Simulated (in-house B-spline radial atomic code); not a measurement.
Successive ionisation energies of americium; each step leads to the configuration of the next row (after the last: [Ar] 3d10 4s2). NIST's values go from ground level to ground level; the uncertainty of those that are theory runs from under 0.1 % in few-electron ions to several per cent in heavy many-electron ones. Computed with a B-spline radial code for spherical atoms: non-relativistic Hartree-Fock, average of the configuration, point nuclei.

This level leaves out relativity, spin-orbit splitting included, which matters for heavy ions.

| ion | configuration | ionisation energy (eV) | tabulated value (eV) | computed minus tabulated (eV) | highest orbital | largest mean radius (bohr) |
| --- | --- | --- | --- | --- | --- | --- |
| Am47+ | [Kr] 4d10 4f2 | 2428.4 | 2410 | 18 | 4f | 0.32677 |
| Am48+ | [Kr] 4d10 4f1 | ? | ? | ? | ? | ? |
| Am49+ | [Kr] 4d10 | 2888.6 | 2874 | 15 | 4d | 0.32384 |
| Am50+ | [Kr] 4d9 | 2962.6 | 2946 | 17 | 4d | 0.32263 |
| Am51+ | [Kr] 4d8 | 3037.1 | 3021 | 16 | 4d | 0.32143 |
| Am52+ | [Kr] 4d7 | 3112.3 | 3101 | 11 | 4d | 0.32023 |
| Am53+ | [Kr] 4d6 | ? | ? | ? | ? | ? |
| Am54+ | [Kr] 4d5 | 3264.4 | 3251 | 13 | 4d | 0.31787 |
| Am55+ | [Kr] 4d4 | 3341.3 | 3402 | -61 | 4d | 0.31669 |
| Am56+ | [Kr] 4d3 | ? | ? | ? | ? | ? |
| Am57+ | [Kr] 4d2 | 3497.0 | 3563 | -66 | 4d | 0.31437 |
| Am58+ | [Kr] 4d1 | 3575.7 | 3641 | -65 | 4d | 0.31322 |
| Am59+ | [Ar] 3d10 4s2 4p6 | 3872.3 | 3956 | -84 | 4p | 0.31207 |
| Am60+ | [Ar] 3d10 4s2 4p5 | 3947.3 | 4033 | -86 | 4p | 0.3111 |
| Am61+ | [Ar] 3d10 4s2 4p4 | 4022.8 | 4115 | -92 | 4p | 0.31013 |
| Am62+ | [Ar] 3d10 4s2 4p3 | 4098.6 | 4191 | -92 | 4p | 0.30917 |
| Am63+ | [Ar] 3d10 4s2 4p2 | 4174.9 | 4642 | -467 | 4p | 0.30822 |
| Am64+ | [Ar] 3d10 4s2 4p1 | 4251.6 | 4733 | -481 | 4p | 0.30727 |

Problem. Fill in the row of Am48+.

Solution. ionisation energy (eV): 2509.1; tabulated value (eV): 2480; computed minus tabulated (eV): 29; highest orbital: 4f; largest mean radius (bohr): 0.3253.

Problem. Fill in the row of Am53+.

Solution. ionisation energy (eV): 3188.0; tabulated value (eV): 3178; computed minus tabulated (eV): 10; highest orbital: 4d; largest mean radius (bohr): 0.31905.

Problem. Fill in the row of Am56+.

Solution. ionisation energy (eV): 3418.8; tabulated value (eV): 3479; computed minus tabulated (eV): -60; highest orbital: 4d; largest mean radius (bohr): 0.31553.

Cost: 19 timed runs behind this took 0.04 to 0.08 s of wall time each (median 0.07 s), on one thread (processor not recorded).
